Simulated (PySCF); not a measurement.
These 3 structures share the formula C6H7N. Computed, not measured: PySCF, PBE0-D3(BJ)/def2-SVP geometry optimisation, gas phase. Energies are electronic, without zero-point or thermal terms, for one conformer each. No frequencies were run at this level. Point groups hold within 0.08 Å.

Task: Order them by energy at this level, lowest first, and give relative energies in kcal/mol.
A. `c1ccncc1C` (3-methylpyridine)
B. `N#CC=C1CCC1`
C. `CC1=CC=CC=N1` (2-methylpyridine)

Result: C (0.0), A (1.5), B (42.6).

As drawn, the lowest has an aromatic ring, which the highest lacks; the highest has a four-membered ring, a C≡N group and a C=C bond outside aromatic rings, which the lowest lacks. Neighbours under 2.5 kcal/mol apart (Cc1ccccn1 and Cc1cccnc1) can change places with a better method, another conformer or zero-point energy.

```csv
SMILES,E (Eh),E rel (kcal/mol),dipole (D),point group,"A, B, C (MHz)"
Cc1ccccn1,-287.06652,0.0,1.87,Cs,"5716, 2638, 1826"
Cc1cccnc1,-287.06408,1.5,2.41,–,"5719, 2588, 1802"
N#CC=C1CCC1,-286.99870,42.6,4.72,Cs,"8010, 1545, 1328"
```

Cost: 3 timed runs behind this (PBE0-D3(BJ)/def2-SVP geometry optimisation; inputs of 14 atoms) took 21 to 58 s of wall time each, on one thread of Arm Neoverse N1 or Arm Neoverse V1 (where recorded). Some hosts were shared with other jobs, which can slow a run.
